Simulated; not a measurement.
A nudged elastic band was laid between two geometries of CH4 + GaH3S (10 atoms, charge 0, multiplicity 1).

These are results of RKS B3LYP-D4/def2-SVP, not measurements.

| Quantity | Value |
| --- | --- |
| movable images | 5 |
| climbing image | yes |
| spring | 5.0 eV/Å² |
| optimiser | quadratic models (default) |
| start path | through a guess of the saddle point |
| force threshold | 0.03 eV/Å |
| iteration limit | 60 |
| end points | relaxed |

Initial state:

```xyz
10
Properties=species:S:1:pos:R:3
Ga -0.954 0.611 -1.256
S 0.839 1.862 -1.659
H -1.092 -0.648 -2.173
H -1.956 1.086 -0.153
H 1.240 -0.413 0.783
C 0.518 -1.135 1.188
H 0.568 2.786 -0.707
H 1.038 -1.838 1.855
H 0.060 -1.706 0.366
H -0.261 -0.606 1.756
```

Final state:

```xyz
10
Properties=species:S:1:pos:R:3
Ga -0.926 -0.195 -0.674
S 0.981 1.699 -1.054
H -0.686 -0.901 -2.069
H -2.102 0.855 -0.542
H 2.048 0.923 -0.748
C -0.162 -1.017 0.976
H 0.923 2.221 0.193
H 0.832 -1.457 0.796
H -0.823 -1.833 1.317
H -0.085 -0.294 1.804
```

(1) What changes between the two ends?

(2) What energy profile does the band end with?

(3) What is the geometry of the highest image?

## Answers

(1) Bonds broken: H5–C6. Bonds formed: Ga1–C6, S2–H5. CH4 + GaH3S becomes CH7GaS.

(2) It converged. The highest image is number 3 of 0 to 6, 1.78 eV above the first end and 0.89 eV above the last; the last end lies 0.89 eV above the first. Neighbouring images differ by up to 1.6 eV, so the band resolves the path poorly. A vibrational analysis at the climbing image gives one clearly imaginary mode, 1209i cm⁻¹: a first-order saddle point. The orbitals stay closed-shell, which can raise the energy where a bond breaks towards radicals; this wasn't checked here.

```tsv
image	path coordinate (Å)	energy (eV)	H5–C6 (Å)	Ga1–C6 (Å)	S2–H5 (Å)
0	0.00	0.00	1.10	3.34	3.36
1	1.08	0.00	1.10	3.32	3.17
2	2.15	0.17	1.10	2.85	2.54
3	3.23	1.78	1.52	2.17	1.63
4	4.01	1.11	2.21	2.01	1.36
5	4.78	0.90	3.02	2.00	1.35
6	5.56	0.89	3.41	2.00	1.35
```

(3) 
```xyz
10
Properties=species:S:1:pos:R:3
Ga -0.829 0.042 -0.859
S 1.180 1.536 -0.930
H -0.703 -0.910 -2.088
H -2.041 0.866 -0.322
H 0.803 0.294 0.056
C 0.196 -0.867 0.825
H 0.670 2.437 -0.058
H 1.123 -1.447 0.691
H -0.620 -1.612 0.894
H 0.221 -0.339 1.791
```

Run time: 120 s on 2 threads of Intel(R) Xeon(R) 6975P-C (Granite Rapids), on a shared host, peak memory 0.24 GiB.
